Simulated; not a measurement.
Ionisation ladder of astatine, from At I to At XIII. Each ion is in the ground configuration listed by NIST, and IE = E(next ion) - E(this ion). Method: scalar-relativistic Kohn-Sham, PBE, spin-unpolarised, spherical densities, finite nucleus; Fermi nuclear charge, rms radius 5.5391 fm; computed with a radial shooting solver on a logarithmic mesh with Libxc functionals.

species       configuration  E (hartree)  IE, Delta-SCF (eV)  IE, NIST (eV)       kind  error (eV)
At I               [Hg] 6p5  -22859.9371              10.487          9.318       exp.      +1.169
At II              [Hg] 6p4  -22859.5518              18.706          17.88  semi-emp.      +0.826
At III             [Hg] 6p3  -22858.8643              27.631          26.58  semi-emp.      +1.051
At IV              [Hg] 6p2  -22857.8489              37.120         39.650  semi-emp.      -2.530
At V               [Hg] 6p1  -22856.4848              47.085         50.390  semi-emp.      -3.305
At VI                  [Hg]  -22854.7544              75.087             72     theory      +3.087
At VII   [Xe] 4f14 5d10 6s1  -22851.9950              87.767             85     theory      +2.667
At VIII      [Xe] 4f14 5d10  -22848.7697              132.98            130     theory        +2.9
At IX         [Xe] 4f14 5d9  -22843.8826              153.02            149     theory        +4.0
At X          [Xe] 4f14 5d8  -22838.2592              173.66            169     theory        +4.7
At XI         [Xe] 4f14 5d7  -22831.8774              194.86            192     theory        +2.8
At XII        [Xe] 4f14 5d6  -22824.7164              216.60            212     theory        +4.6
At XIII       [Xe] 4f14 5d5  -22816.7565              238.85            236     theory        +2.8

Reference values: NIST Atomic Spectra Database (exp. = measured, semi-emp. = semi-empirical, theory = theoretical value adopted there). Errors are taken from the NIST values before rounding. The ionisation energy per charge of the ion left behind rises most, in proportion, at At VI ([Hg]), from 9.417 to 12.514 eV. Against the entries that are not theoretical the mean signed error is +1.6 % and the largest +12.6 %. Spin polarisation and multiplet splitting are left out, so open shells lie too high by an amount that depends on their filling. Spin-orbit splitting is averaged out at the scalar-relativistic level.

Beside tabulated values, note that spin-unpolarised runs miss the spin-polarisation part of the exchange energy of open shells, and scalar-relativistic runs lack spin-orbit coupling.

Time and hardware: 14 timed runs behind this needed 0.13 to 3.2 s of wall time each (median 0.14 s), on one thread (processor not recorded).
